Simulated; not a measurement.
Input (CCSD(T)/aug-cc-pVDZ):

Input:
```yaml
crystal:
  periodic: [false, false, false]
  atoms:
    - {symbol: C, position_ang: [-1.86965061, 0.20288230, 0.10853541]}
    - {symbol: C, position_ang: [-0.43259113, -0.09073454, -0.07292925]}
    - {symbol: O, position_ang: [0.00113509, -1.08714066, -0.77414862]}
    - {symbol: O, position_ang: [0.42290164, 0.65747984, 0.47633148]}
    - {symbol: C, position_ang: [1.87560444, 0.41309837, 0.33022884]}
    - {symbol: H, position_ang: [-2.33266369, 0.36803722, -0.86836569]}
    - {symbol: H, position_ang: [-2.00015828, 1.08216939, 0.73218121]}
    - {symbol: H, position_ang: [-2.36035060, -0.65762285, 0.57193310]}
    - {symbol: H, position_ang: [2.13130095, 0.47587414, -0.72366926]}
    - {symbol: H, position_ang: [2.33196564, 1.20875074, 0.90559841]}
    - {symbol: H, position_ang: [2.10315734, -0.56670400, 0.74038699]}
    - {symbol: H, position_ang: [-0.70572139, -1.62469487, -1.17053760]}
basis:
  gaussian:
    orbitals: aug-cc-pVDZ
total_charge: 1
magnetization: {spin_polarized: false}
correlation: {method: ccsd_t, electrons: outside_noble_gas}
output: {forces: true}
```

Output:

```
Functional definition: HF
integrals: 0.71 GiB planned
1738 factors; integrals over basis functions are off by at most 7.4e-4 eV
mean field: 0.88 GiB planned
mean field evaluation 1: about -7265.4418 eV, gradient 5.1e1 eV
mean field evaluation 2: about -7265.5086 eV, gradient 5.1e1 eV
mean field evaluation 4: about -7270.9667 eV, gradient 5.0e0 eV
mean field evaluation 8: about -7271.0378 eV, gradient 3.1e-1 eV
mean field evaluation 16: about -7265.4402 eV, gradient 5.1e1 eV
mean field -7271.03815634 eV, -267.2057237588 hartree, gradient 1.6e-6 eV, S^2 0.000000; 0 other end points of the search recorded, 0 dependent functions left out
5 core orbitals not correlated
reference -7271.03815634 eV, -267.2057237588 hartree; 15, 15 occupied and 158, 158 virtual orbitals, 1738 factors
densities: 4.42 GiB planned
second order -21.89513644 eV of doubles, -0.00000000 eV of singles
coupled cluster: 2.30 GiB planned
cycle   1  -22.33658078 eV  change   -4.4e-1 eV  update   1.2e-1
cycle   2  -22.92948692 eV  change   -5.9e-1 eV  update   3.4e-2
cycle   3  -23.08855337 eV  change   -1.6e-1 eV  update   1.9e-2
cycle   4  -23.07883760 eV  change    9.7e-3 eV  update   5.1e-3
cycle   5  -23.07695800 eV  change    1.9e-3 eV  update   2.2e-3
cycle   6  -23.07758824 eV  change   -6.3e-4 eV  update   6.4e-4
cycle   7  -23.07722107 eV  change    3.7e-4 eV  update   2.6e-4
cycle   8  -23.07712637 eV  change    9.5e-5 eV  update   8.9e-5
cycle   9  -23.07718621 eV  change   -6.0e-5 eV  update   3.3e-5
cycle  10  -23.07718328 eV  change    2.9e-6 eV  update   1.3e-5
cycle  11  -23.07718595 eV  change   -2.7e-6 eV  update   4.7e-6
perturbative correction -0.77907694 eV, -0.0286305495 hartree
the calculation of the forces begins
Total energy: -7294.89441923 eV, -268.0824252495 hartree
Atom 0 at    -1.869651     0.202882     0.108535 Å, force    -0.257828     0.036544     0.021068 eV/Å
Atom 1 at    -0.432591    -0.090735    -0.072929 Å, force    -0.318635    -0.119185    -0.090999 eV/Å
Atom 2 at     0.001135    -1.087141    -0.774149 Å, force     0.547317    -0.611401    -0.424867 eV/Å
Atom 3 at     0.422902     0.657480     0.476331 Å, force     0.184399     0.775124     0.555523 eV/Å
Atom 4 at     1.875604     0.413098     0.330229 Å, force    -0.007900    -0.120621    -0.086048 eV/Å
Atom 5 at    -2.332664     0.368037    -0.868366 Å, force    -0.137176     0.069786    -0.395413 eV/Å
Atom 6 at    -2.000158     1.082169     0.732181 Å, force    -0.027618     0.377787     0.268498 eV/Å
Atom 7 at    -2.360351    -0.657623     0.571933 Å, force    -0.148461    -0.348252     0.191623 eV/Å
Atom 8 at     2.131301     0.475874    -0.723669 Å, force     0.082554     0.028002    -0.481229 eV/Å
Atom 9 at     2.331966     1.208751     0.905598 Å, force     0.168618     0.368199     0.265442 eV/Å
Atom 10 at     2.103157    -0.566704     0.740387 Å, force     0.069732    -0.446991     0.185787 eV/Å
Atom 11 at    -0.705721    -1.624695    -1.170538 Å, force    -0.155003    -0.008993    -0.009384 eV/Å
Dipole moment:    -0.259868    -0.244103    -0.178825 e Å
```

It need not be the lowest isomer of its formula.
